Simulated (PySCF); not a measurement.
PySCF job for ZnF, SMILES [F][Zn] (connectivity only; charge and spin as stated), neutral, multiplicity 2, ωB97X/def2-TZVPD. Coordinates come from a PBE0-D3(BJ)/def2-TZVPD optimisation. The multiplicity is an assumed one; other spin states were not compared.

```python
import numpy as np
from pyscf import gto, scf, dft, lo
from pyscf.data import radii
from pyscf.prop.polarizability import uks as pol

mol = gto.M(
    atom='''
    Zn    0.00000000    0.00000000   -0.41306000
    F     0.00000000    0.00000000    1.37686666
    ''',
    basis='def2-TZVPD',
    charge=0,
    spin=1,
    max_memory=1600,
    verbose=4,
)
mf = dft.UKS(mol, xc='wb97x').density_fit(auxbasis='def2-universal-jkfit')
mf.grids.level = 3
mf.conv_tol = 1e-10
mf.max_cycle = 100
mf.kernel()
fine, coarse = mf.grids, dft.Grids(mol).set(level=1).build(with_non0tab=True)
for _ in range(3):  # follow internal instabilities
    mf.grids = coarse
    mo, _, stable, _ = mf.stability(return_status=True, nroots=4)
    mf.grids = fine
    if stable:
        break
    mf.kernel(mf.make_rdm1(mo, mf.mo_occ))
mf.analyze()

# [left out here: the lines that compute and print the populations, bond orders and multipoles]
```

Program output:

```
PySCF version 2.14.0

[INPUT] verbose = 4
[INPUT] num. atoms = 2
[INPUT] num. electrons = 39
[INPUT] charge = 0
[INPUT] spin (= nelec alpha-beta = 2S) = 1
[INPUT] symmetry False subgroup None
[INPUT] Mole.unit = angstrom
[INPUT] Symbol           X                Y                Z      unit          X                Y                Z       unit  Magmom
[INPUT]  1 Zn     0.000000000000   0.000000000000  -0.413060000000 AA    0.000000000000   0.000000000000  -0.780570273013 Bohr   0.0
[INPUT]  2 F      0.000000000000   0.000000000000   1.376866660000 AA    0.000000000000   0.000000000000   2.601900897445 Bohr   0.0

nuclear repulsion = 79.8232967536223
number of shells = 31
number of NR pGTOs = 153
number of NR cGTOs = 91
basis = def2-TZVPD
ecp = {}


[settings echo left out]
init E= -1878.83506119185
  alpha nocc = 20  HOMO = -0.234748261311843  LUMO = 0.0357924408368012
  beta  nocc = 19  HOMO = -0.468288290456873  LUMO = -0.234748261311864

WARN: HOMO -0.234748261311843 >= LUMO -0.234748261311864

cycle= 1 E= -1879.1613716407  delta_E= -0.326  |g|= 0.668  |ddm|= 0.931
  alpha nocc = 20  HOMO = -0.254052090108416  LUMO = 0.0446509183542084
  beta  nocc = 19  HOMO = -0.250669631299314  LUMO = -0.0863607533325492
  HOMO = -0.250669631299  LUMO = -0.0863607533325  gap/eV = 4.47107
cycle= 2 E= -1878.98068662527  delta_E= 0.181  |g|= 1.17  |ddm|= 0.784
  alpha nocc = 20  HOMO = -0.32600329294727  LUMO = 0.0494764259042667
  beta  nocc = 19  HOMO = -0.448926862063706  LUMO = -0.091626260569484
  HOMO = -0.326003292947  LUMO = -0.0916262605695  gap/eV = 6.37772
cycle= 3 E= -1879.28845658633  delta_E= -0.308  |g|= 0.0338  |ddm|= 0.425
  alpha nocc = 20  HOMO = -0.324234485047498  LUMO = 0.0605993238756848
  beta  nocc = 19  HOMO = -0.452044193684133  LUMO = -0.0719899819866399
  HOMO = -0.324234485047  LUMO = -0.0719899819866  gap/eV = 6.86392
cycle= 4 E= -1879.28970666323  delta_E= -0.00125  |g|= 0.0224  |ddm|= 0.0883
[...]
MO #50  energy= 1.27530029117853   | 1.29325158379347   occ= 0 | 0
MO #51  energy= 1.34300210706532   | 1.35888329325136   occ= 0 | 0
MO #52  energy= 1.34300210706537   | 1.3588832932514    occ= 0 | 0
MO #53  energy= 1.56557084142518   | 1.58555357477891   occ= 0 | 0
MO #54  energy= 2.31190049574587   | 2.31848113126016   occ= 0 | 0
MO #55  energy= 2.41035913701315   | 2.41128601901018   occ= 0 | 0
MO #56  energy= 2.41036281144386   | 2.41128978662478   occ= 0 | 0
MO #57  energy= 2.43660129933433   | 2.4410099612386    occ= 0 | 0
MO #58  energy= 2.43660129933439   | 2.4410099612386    occ= 0 | 0
MO #59  energy= 2.48583155326541   | 2.4908491230607    occ= 0 | 0
MO #60  energy= 2.48583155326546   | 2.49084912306073   occ= 0 | 0
MO #61  energy= 2.84826893854794   | 2.85372609065615   occ= 0 | 0
MO #62  energy= 3.50731265449735   | 3.51133350996119   occ= 0 | 0
MO #63  energy= 3.50731265449739   | 3.51133350996121   occ= 0 | 0
MO #64  energy= 3.63870817851746   | 3.64937742864244   occ= 0 | 0
MO #65  energy= 3.90787240876653   | 3.91649429260462   occ= 0 | 0
MO #66  energy= 4.25943479872334   | 4.26752729530178   occ= 0 | 0
MO #67  energy= 4.85746654155534   | 4.8604645564582    occ= 0 | 0
MO #68  energy= 4.85746684564716   | 4.86046519461636   occ= 0 | 0
MO #69  energy= 4.92493642127862   | 4.9294031883959    occ= 0 | 0
MO #70  energy= 4.92493642127865   | 4.92940318839595   occ= 0 | 0
MO #71  energy= 5.07319296933358   | 5.08000141350107   occ= 0 | 0
MO #72  energy= 6.58241077818485   | 6.5829951025483    occ= 0 | 0
MO #73  energy= 6.58241077818507   | 6.58299510254845   occ= 0 | 0
MO #74  energy= 6.58764743869837   | 6.58820338279429   occ= 0 | 0
MO #75  energy= 6.58764858794187   | 6.5882045309957    occ= 0 | 0
MO #76  energy= 6.59677210652912   | 6.59834985742356   occ= 0 | 0
MO #77  energy= 6.59677210652912   | 6.59834985742358   occ= 0 | 0
MO #78  energy= 6.62898434677534   | 6.6313399537713    occ= 0 | 0
MO #79  energy= 7.02874776327668   | 7.03475711208522   occ= 0 | 0
MO #80  energy= 7.02877465109451   | 7.03478279041152   occ= 0 | 0
MO #81  energy= 7.04563494301461   | 7.04683225577498   occ= 0 | 0
MO #82  energy= 7.04563494301486   | 7.04683225577522   occ= 0 | 0
MO #83  energy= 7.06402062306343   | 7.07290597130189   occ= 0 | 0
MO #84  energy= 7.06402062306346   | 7.07290597130196   occ= 0 | 0
MO #85  energy= 7.13087512300066   | 7.14125336496495   occ= 0 | 0
MO #86  energy= 8.60227008188639   | 8.60630394897138   occ= 0 | 0
MO #87  energy= 8.6023275512694    | 8.60636174663026   occ= 0 | 0
MO #88  energy= 8.6430187517319    | 8.65598962024325   occ= 0 | 0
MO #89  energy= 8.64301875173198   | 8.65598962024337   occ= 0 | 0
MO #90  energy= 8.76706145814869   | 8.78214715186902   occ= 0 | 0
MO #91  energy= 57.0325134639864   | 57.0360106877626   occ= 0 | 0

To work with the spin densities directly, `use mulliken_meta_spin()` only printing them here.

 ** Mulliken spin pop alpha/beta on meta-lowdin orthogonal AOs **
 ** Mulliken Spin Density (per AO)  **
spin_pop of  0 Zn 1s        0.00000
spin_pop of  0 Zn 2s        0.00001
spin_pop of  0 Zn 3s        0.00006
spin_pop of  0 Zn 4s        0.76149
spin_pop of  0 Zn 5s       -0.00049
spin_pop of  0 Zn 6s       -0.00000
spin_pop of  0 Zn 2px      -0.00000
spin_pop of  0 Zn 2py      -0.00000
spin_pop of  0 Zn 2pz       0.00000
spin_pop of  0 Zn 3px      -0.00000
spin_pop of  0 Zn 3py      -0.00000
spin_pop of  0 Zn 3pz       0.00000
spin_pop of  0 Zn 4px       0.00061
spin_pop of  0 Zn 4py       0.00061
spin_pop of  0 Zn 4pz       0.06562
spin_pop of  0 Zn 5px      -0.00002
spin_pop of  0 Zn 5py      -0.00002
spin_pop of  0 Zn 5pz       0.00193
spin_pop of  0 Zn 6px      -0.00002
spin_pop of  0 Zn 6py      -0.00002
spin_pop of  0 Zn 6pz       0.00003
spin_pop of  0 Zn 7px      -0.00001
spin_pop of  0 Zn 7py      -0.00001
spin_pop of  0 Zn 7pz       0.00028
spin_pop of  0 Zn 3dxy      0.00000
spin_pop of  0 Zn 3dyz     -0.00049
spin_pop of  0 Zn 3dz^2     0.01191
spin_pop of  0 Zn 3dxz     -0.00049
spin_pop of  0 Zn 3dx2-y2    0.00000
spin_pop of  0 Zn 4dxy      0.00001
spin_pop of  0 Zn 4dyz     -0.00001
spin_pop of  0 Zn 4dz^2     0.00088
spin_pop of  0 Zn 4dxz     -0.00001
spin_pop of  0 Zn 4dx2-y2    0.00001
spin_pop of  0 Zn 5dxy     -0.00002
spin_pop of  0 Zn 5dyz      0.00003
spin_pop of  0 Zn 5dz^2     0.00219
spin_pop of  0 Zn 5dxz      0.00003
spin_pop of  0 Zn 5dx2-y2   -0.00002
spin_pop of  0 Zn 6dxy      0.00000
spin_pop of  0 Zn 6dyz     -0.00004
spin_pop of  0 Zn 6dz^2     0.00065
spin_pop of  0 Zn 6dxz     -0.00004
spin_pop of  0 Zn 6dx2-y2    0.00000
spin_pop of  0 Zn 4f-3      0.00000
spin_pop of  0 Zn 4f-2      0.00000
spin_pop of  0 Zn 4f-1      0.00000
spin_pop of  0 Zn 4f+0      0.00000
spin_pop of  0 Zn 4f+1      0.00000
spin_pop of  0 Zn 4f+2      0.00000
spin_pop of  0 Zn 4f+3      0.00000
spin_pop of  1 F 1s       -0.00000
spin_pop of  1 F 2s        0.01637
spin_pop of  1 F 3s        0.01803
spin_pop of  1 F 4s        0.00397
spin_pop of  1 F 5s        0.00017
spin_pop of  1 F 6s       -0.00000
spin_pop of  1 F 2px       0.00018
spin_pop of  1 F 2py       0.00018
spin_pop of  1 F 2pz       0.10767
spin_pop of  1 F 3px      -0.00029
spin_pop of  1 F 3py      -0.00029
spin_pop of  1 F 3pz       0.00403
spin_pop of  1 F 4px       0.00001
spin_pop of  1 F 4py       0.00001
spin_pop of  1 F 4pz       0.00150
spin_pop of  1 F 5px      -0.00002
spin_pop of  1 F 5py      -0.00002
spin_pop of  1 F 5pz       0.00327
spin_pop of  1 F 3dxy     -0.00000
spin_pop of  1 F 3dyz      0.00003
spin_pop of  1 F 3dz^2     0.00020
spin_pop of  1 F 3dxz      0.00003
spin_pop of  1 F 3dx2-y2   -0.00000
spin_pop of  1 F 4dxy     -0.00000
spin_pop of  1 F 4dyz     -0.00000
spin_pop of  1 F 4dz^2    -0.00001
spin_pop of  1 F 4dxz     -0.00000
spin_pop of  1 F 4dx2-y2   -0.00000
spin_pop of  1 F 5dxy     -0.00000
spin_pop of  1 F 5dyz      0.00003
spin_pop of  1 F 5dz^2     0.00022
spin_pop of  1 F 5dxz      0.00003
spin_pop of  1 F 5dx2-y2   -0.00000
spin_pop of  1 F 4f-3      0.00000
spin_pop of  1 F 4f-2     -0.00000
spin_pop of  1 F 4f-1      0.00000
spin_pop of  1 F 4f+0      0.00001
spin_pop of  1 F 4f+1      0.00000
spin_pop of  1 F 4f+2     -0.00000
spin_pop of  1 F 4f+3      0.00000
 ** Mulliken Spin Density (per atom)  **
spin density of  0 Zn =      0.84467
spin density of  1 F =      0.15533
 ** Mulliken pop alpha/beta on meta-lowdin orthogonal AOs **
 ** Mulliken pop       alpha | beta **
pop of  0 Zn 1s        0.99999 | 0.99999
pop of  0 Zn 2s        0.99987 | 0.99987
pop of  0 Zn 3s        0.99967 | 0.99961
pop of  0 Zn 4s        0.92066 | 0.15917
pop of  0 Zn 5s        0.00350 | 0.00399
pop of  0 Zn 6s        0.00049 | 0.00049
pop of  0 Zn 2px       0.99998 | 0.99998
pop of  0 Zn 2py       0.99998 | 0.99998
pop of  0 Zn 2pz       0.99998 | 0.99998
pop of  0 Zn 3px       0.99995 | 0.99996
pop of  0 Zn 3py       0.99995 | 0.99996
pop of  0 Zn 3pz       0.99997 | 0.99997
pop of  0 Zn 4px       0.00569 | 0.00507
pop of  0 Zn 4py       0.00569 | 0.00507
pop of  0 Zn 4pz       0.07116 | 0.00554
pop of  0 Zn 5px       0.00081 | 0.00083
pop of  0 Zn 5py       0.00081 | 0.00083
pop of  0 Zn 5pz       0.00359 | 0.00165
pop of  0 Zn 6px       0.00016 | 0.00018
pop of  0 Zn 6py       0.00016 | 0.00018
pop of  0 Zn 6pz       0.00006 | 0.00004
pop of  0 Zn 7px       0.00005 | 0.00005
pop of  0 Zn 7py       0.00005 | 0.00005
pop of  0 Zn 7pz       0.00032 | 0.00004
pop of  0 Zn 3dxy      0.99925 | 0.99925
pop of  0 Zn 3dyz      0.99875 | 0.99924
pop of  0 Zn 3dz^2     0.99383 | 0.98192
pop of  0 Zn 3dxz      0.99875 | 0.99924
pop of  0 Zn 3dx2-y2    0.99925 | 0.99925
pop of  0 Zn 4dxy      0.00017 | 0.00016
pop of  0 Zn 4dyz      0.00054 | 0.00055
pop of  0 Zn 4dz^2     0.00106 | 0.00018
pop of  0 Zn 4dxz      0.00054 | 0.00055
pop of  0 Zn 4dx2-y2    0.00017 | 0.00016
pop of  0 Zn 5dxy      0.00055 | 0.00057
pop of  0 Zn 5dyz      0.00068 | 0.00066
pop of  0 Zn 5dz^2     0.00298 | 0.00079
pop of  0 Zn 5dxz      0.00068 | 0.00066
pop of  0 Zn 5dx2-y2    0.00055 | 0.00057
pop of  0 Zn 6dxy      0.00001 | 0.00000
pop of  0 Zn 6dyz      0.00003 | 0.00006
pop of  0 Zn 6dz^2     0.00086 | 0.00021
pop of  0 Zn 6dxz      0.00003 | 0.00006
pop of  0 Zn 6dx2-y2    0.00001 | 0.00000
pop of  0 Zn 4f-3      0.00000 | 0.00000
pop of  0 Zn 4f-2      0.00000 | 0.00000
pop of  0 Zn 4f-1      0.00000 | 0.00000
pop of  0 Zn 4f+0      0.00001 | 0.00001
pop of  0 Zn 4f+1      0.00000 | 0.00000
pop of  0 Zn 4f+2      0.00000 | 0.00000
pop of  0 Zn 4f+3      0.00000 | 0.00000
pop of  1 F 1s        0.99998 | 0.99999
pop of  1 F 2s        0.99370 | 0.97733
pop of  1 F 3s        0.01888 | 0.00084
pop of  1 F 4s        0.00401 | 0.00004
pop of  1 F 5s        0.00028 | 0.00011
pop of  1 F 6s        0.00016 | 0.00016
pop of  1 F 2px       0.98686 | 0.98667
pop of  1 F 2py       0.98686 | 0.98667
pop of  1 F 2pz       0.96917 | 0.86149
pop of  1 F 3px       0.00422 | 0.00451
pop of  1 F 3py       0.00422 | 0.00451
pop of  1 F 3pz       0.00633 | 0.00230
pop of  1 F 4px       0.00004 | 0.00003
pop of  1 F 4py       0.00004 | 0.00003
pop of  1 F 4pz       0.00216 | 0.00066
pop of  1 F 5px       0.00017 | 0.00018
pop of  1 F 5py       0.00017 | 0.00018
pop of  1 F 5pz       0.00464 | 0.00137
pop of  1 F 3dxy      0.00000 | 0.00000
pop of  1 F 3dyz      0.00080 | 0.00077
pop of  1 F 3dz^2     0.00157 | 0.00137
pop of  1 F 3dxz      0.00080 | 0.00077
pop of  1 F 3dx2-y2    0.00000 | 0.00000
pop of  1 F 4dxy      0.00001 | 0.00001
pop of  1 F 4dyz      0.00068 | 0.00068
pop of  1 F 4dz^2     0.00069 | 0.00070
pop of  1 F 4dxz      0.00068 | 0.00068
pop of  1 F 4dx2-y2    0.00001 | 0.00001
pop of  1 F 5dxy      0.00001 | 0.00001
pop of  1 F 5dyz      0.00058 | 0.00055
pop of  1 F 5dz^2     0.00041 | 0.00019
pop of  1 F 5dxz      0.00058 | 0.00055
pop of  1 F 5dx2-y2    0.00001 | 0.00001
pop of  1 F 4f-3      0.00000 | 0.00000
pop of  1 F 4f-2      0.00000 | 0.00000
pop of  1 F 4f-1      0.00001 | 0.00001
pop of  1 F 4f+0      0.00003 | 0.00002
pop of  1 F 4f+1      0.00001 | 0.00001
pop of  1 F 4f+2      0.00000 | 0.00000
pop of  1 F 4f+3      0.00000 | 0.00000
In total            20.00000 | 19.00000
 [note: PySCF takes these on meta-Lowdin orbitals]
 ** Mulliken atomic charges   ( Nelec_alpha | Nelec_beta ) **
charge of  0Zn =      0.82213  (    15.01127     14.16660 )
charge of  1F =     -0.82213  (     4.98873      4.83340 )
Dipole moment(X, Y, Z, Debye): -0.00000,  0.00000, -3.13199
Mulliken charges [ 0.5505 -0.5505] spin [0.9524 0.0476]
lowdin charges [ 0.6629 -0.6629] spin [0.802 0.198]
meta_lowdin charges [ 0.8221 -0.8221] spin [0.8447 0.1553]
bond order Zn1-F2: Mayer 0.519, Wiberg (Lowdin) 1.427
dipole / D [-0.     0.    -3.132] traceless quadrupole (Buckingham) / D A [[ 3.1096  0.      0.    ]
 [ 0.      3.1096  0.    ]
 [ 0.      0.     -6.2193]]
ESP charges [ 0.4289 -0.4289]
Isotropic polarizability 32.7491159852
Polarizability anisotropy 0.307442389747
```

Self-consistency was reached.
